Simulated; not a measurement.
Geometry optimisation, DFT PBE, scalar-relativistic, plane waves, PAW.

Input:

```yaml
crystal:
  lattice:
    - [9.864, 0.0, 0.0]
    - [-4.932, 8.542475, 0.0]
    - [0.0, 0.0, 12.0]
  atoms:
    - { symbol: C, position: [0.0, 0.0, 0.0833333] }
    - { symbol: C, position: [0.1666667, 0.0833333, 0.0833333] }
    - { symbol: C, position: [0.0, 0.25, 0.0833333] }
    - { symbol: C, position: [0.1666667, 0.3333333, 0.0833333] }
    - { symbol: C, position: [0.0, 0.5, 0.0833333] }
    - { symbol: C, position: [0.1666667, 0.5833333, 0.0833333] }
    - { symbol: C, position: [0.0, 0.75, 0.0833333] }
    - { symbol: C, position: [0.1666667, 0.8333333, 0.0833333] }
    - { symbol: C, position: [0.25, 0.0, 0.0833333] }
    - { symbol: C, position: [0.4166667, 0.0833333, 0.0833333] }
    - { symbol: C, position: [0.25, 0.25, 0.0833333] }
    - { symbol: C, position: [0.4166667, 0.3333333, 0.0833333] }
    - { symbol: C, position: [0.25, 0.5, 0.0833333] }
    - { symbol: C, position: [0.4166667, 0.5833333, 0.0833333] }
    - { symbol: C, position: [0.25, 0.75, 0.0833333] }
    - { symbol: C, position: [0.4166667, 0.8333333, 0.0833333] }
    - { symbol: C, position: [0.5, 0.0, 0.0833333] }
    - { symbol: C, position: [0.6666667, 0.0833333, 0.0833333] }
    - { symbol: C, position: [0.5, 0.25, 0.0833333] }
    - { symbol: C, position: [0.6666667, 0.3333333, 0.0833333] }
    - { symbol: C, position: [0.5, 0.5, 0.0833333] }
    - { symbol: C, position: [0.6666667, 0.5833333, 0.0833333] }
    - { symbol: C, position: [0.5, 0.75, 0.0833333] }
    - { symbol: C, position: [0.6666667, 0.8333333, 0.0833333] }
    - { symbol: C, position: [0.75, 0.0, 0.0833333] }
    - { symbol: C, position: [0.9166667, 0.0833333, 0.0833333] }
    - { symbol: C, position: [0.75, 0.25, 0.0833333] }
    - { symbol: C, position: [0.9166667, 0.3333333, 0.0833333] }
    - { symbol: C, position: [0.75, 0.5, 0.0833333] }
    - { symbol: C, position: [0.9166667, 0.5833333, 0.0833333] }
    - { symbol: C, position: [0.75, 0.75, 0.0833333] }
    - { symbol: C, position: [0.9166667, 0.8333333, 0.0833333] }
    - { symbol: P, position: [0.7020437, 0.6661148, 0.2275] }
    - { symbol: H, position: [0.5958184, 0.7237316, 0.24525] }
    - { symbol: H, position: [0.6444301, 0.5022767, 0.24525] }
    - { symbol: H, position: [0.8658824, 0.7723361, 0.24525] }
basis:
  ecutwfc: 420.0
kpoints:
  mp_grid: { grid: [2, 2, 1] }
hamiltonian:
  xc: pbe
  pseudopotentials: { kind: paw, paw: { folder: soft_1 } }
scf:
  occupations: { method: gaussian, width: 0.02 }
  lower_state_search: "off"
relax:
  f_tol: 0.03
  max_steps: 60
  adjacent_minimum: "off"
output:
  write_density: true
  write_potential: true
  elf: true
  volumetric_format: npy
```

Run as:

```bash
$ dft run input.yaml --threads 2 --pin off --max-ram 5120MiB --backend cpu --events-out ev --progress --plain --runs-dir out
```

**Question.** Where does it end, and by what steps?

**Answer.** It converged. The force dipped under the threshold on the way, but the program's further checks kept it going. Limits of this set-up: coarse k mesh, slab without dipole correction, no dispersion correction for a molecule that may bind weakly. After 21 steps the energy has fallen by 6.214 eV; H35 moved furthest, 3.32 Å. Parted: C22–P33, C31–P33.

| step | energy less start (eV) | largest force component (eV/Å) | accepted |
| --- | --- | --- | --- |
| 0 | 0.0000 | 2.894 | yes |
| 1 | -1.0775 | 2.264 | yes |
| 2 | -1.8629 | 1.758 | yes |
| 3 | -2.5001 | 1.727 | yes |
| 4 | -3.0955 | 1.245 | yes |
| 5 | -3.5217 | 1.390 | yes |
| 6 | -3.9609 | 1.914 | yes |
| 7 | -4.4666 | 2.363 | yes |
| 8 | -4.9881 | 2.224 | yes |
| 9 | -5.5239 | 1.060 | yes |
| 10 | -5.8154 | 0.323 | yes |
| 11 | -5.9465 | 0.288 | yes |
| 12 | -6.0604 | 0.458 | yes |
| 13 | -6.1297 | 0.312 | yes |
| 14 | -6.1745 | 0.146 | yes |
| 15 | -6.1973 | 0.085 | yes |
| 16 | -6.2078 | 0.155 | yes |
| 17 | -6.2122 | 0.121 | yes |
| 18 | -6.2137 | 0.080 | yes |
| 19 | -6.2142 | 0.018 | yes |
| 20 | -6.2142 | 0.019 | yes |
| 21 | -6.2144 | 0.022 | yes |

```xyz
36
Lattice="9.8640 0.0000 0.0000 -4.9320 8.5425 0.0000 0.0000 0.0000 12.0000" Properties=species:S:1:pos:R:3
C 0.005 0.037 0.729
C 1.238 0.749 0.729
C -1.228 2.173 0.728
C 0.005 2.885 0.728
C -2.461 4.308 0.728
C -1.228 5.020 0.728
C -3.694 6.444 0.728
C -2.461 7.156 0.729
C 2.471 0.037 0.729
C 3.704 0.749 0.729
C 1.238 2.173 0.728
C 2.471 2.885 0.728
C 0.005 4.308 0.729
C 1.238 5.020 0.728
C -1.228 6.444 0.729
C 0.005 7.156 0.729
C 4.937 0.037 0.729
C 6.170 0.749 0.728
C 3.704 2.173 0.728
C 4.937 2.885 0.727
C 2.471 4.308 0.727
C 3.704 5.020 0.726
C 1.238 6.444 0.729
C 2.471 7.156 0.729
C 7.403 0.037 0.729
C 8.636 0.749 0.728
C 6.170 2.173 0.728
C 7.403 2.885 0.728
C 4.937 4.308 0.726
C 6.170 5.020 0.727
C 3.704 6.444 0.728
C 4.937 7.156 0.728
P 3.826 4.914 4.794
H 2.633 5.577 4.366
H 3.415 4.927 6.165
H 4.533 6.150 4.933
```

Whether the end is a true minimum wasn't checked by a vibrational analysis.

Time of the run: 82 s on 2 threads of AMD EPYC 9R45 96-Core Processor (Zen 5) (shared host), peak memory 1.8 GiB.
